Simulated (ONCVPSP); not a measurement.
## What the settings do to the ONCV potential of americium (Am)

Base potential:

```json
{"Element": "americium (Am)", "Generator": "ONCVPSP 4.0.1", "Type": "optimised norm-conserving Vanderbilt (ONCV)", "Functional": "PBE", "Relativity": "fully relativistic", "Frozen core": "[Xe] 4f14 5d10", "Valence charge": "17", "Reference configuration": "5f7 6s2 6p6 7s2", "Partial waves": "6s+7s: rc 2.55 bohr, ncon 3, nbas 7, qcut 3.8 1/bohr, 2 projectors; 6p: rc 2.75 bohr, ncon 4, nbas 7, qcut 5.7 1/bohr, 2 projectors, debl 2.2 Ha; d scattering state at 0.42 Ha: rc 2.70 bohr, ncon 4, nbas 7, qcut 3.9 1/bohr, 2 projectors, debl 1.7 Ha; 5f: rc 1.65 bohr, ncon 5, nbas 9, qcut 9.5 1/bohr, 1 projector", "Local potential": "polynomial inside 1.30 bohr (lpopt 3, dvloc0 2 Ha)", "Core correction": "Teter function, fcfact 5, rcfact 1.55"}
```

Open shells are filled in proportion to 2j + 1.

In the d channel the program set the typed energies aside and used 0.050, 1.750 Ha (j = l + 1/2; the other j can differ).

All-electron outer shells of the reference configuration (PBE, scalar-relativistic, ld1.x):

```csv
shell,level (eV),outermost node (bohr),outermost maximum (bohr)
6s,-50.82,0.73,1.26
6p,-22.86,0.83,1.52
7s,-3.88,1.66,3.43
5f,-2.53,0.41,0.96
```

Cutoffs, loose and tight: the cutoffs (Ha) at which the residual kinetic energy of the hardest occupied pseudo-wave falls to 1 and 0.1 mHa per electron. They do not see the model core or the augmentation charge, which bear on the density cutoff. Test errors are all-electron minus pseudo excitation energies from the reference, over the configurations 5f7 6s2 6p6 7s1; 5f7 6s2 6p6 7s0; 5f6 6s2 6p6 7s0; 5f6 6s2 6p6 6d1 7s2. A dash means not determined; rows that change the core or the reference have their own tests. The largest error is taken over the tests solved by every variant that gives reliable tests at all: 5f6 6s2 6p6 6d1 7s2; 5f7 6s2 6p6 7s0; 5f7 6s2 6p6 7s1.

```csv
change,outcome,"cutoff, loose","cutoff, tight",bound ghosts,GHOST(+) flags above zero,largest test error (meV)
base,"generated, projector energies reset by the program",42 Ha,63 Ha,none,"s, p3/2",+13
f: qcut 5.7,"failed: ERROR pspot: first pseudo wave function has node, program will stop",–,–,–,–,–
f: qcut 6.6,"failed: ERROR pspot: first pseudo wave function has node, program will stop",–,–,–,–,–
f: qcut 9.8,"generated, projector energies reset by the program",43 Ha,49 Ha,none,"s, p3/2",+12
f: qcut 10.9,"generated, projector energies reset by the program",47 Ha,53 Ha,none,"s, p3/2",+8.4
f: qcut 12.1,"generated, projector energies reset by the program",52 Ha,58 Ha,none,"s, p3/2",+6.2
f: qcut 13.3,"generated, projector energies reset by the program",54 Ha,62 Ha,none,"s, p3/2",+5.5
f: qcut 14.5,"generated, projector energies reset by the program",62 Ha,74 Ha,none,"s, p3/2",+4.2
```

(1) What comes out with this change to the base: f: qcut 9.1?

(2) What comes out with this change to the base: f: qcut 7.9?

Results:

(1) outcome: generated, projector energies reset by the program; cutoff, loose: 40 Ha; cutoff, tight: 105 Ha; bound ghosts: none; GHOST(+) flags above zero: s, p3/2; largest test error (meV): +15.

(2) outcome: generated, projector energies reset by the program; cutoff, loose: 105 Ha; cutoff, tight: 124 Ha; bound ghosts: none; GHOST(+) flags above zero: s, p3/2; largest test error (meV): +23.

Reading the sweep of the qcut of the f channel (base included, trends over the rows without a ghost): The loose cutoff is not monotonic: lowest 40 Ha at 9.1 1/bohr, highest 105 Ha at 7.9 1/bohr. The generation fails at 5.7, 6.6 1/bohr.

Run times: 10 timed runs behind this (2 unconverged or failed) lasted 3.8 to 12 s of wall time each (median 11 s), on one thread (processor not recorded).
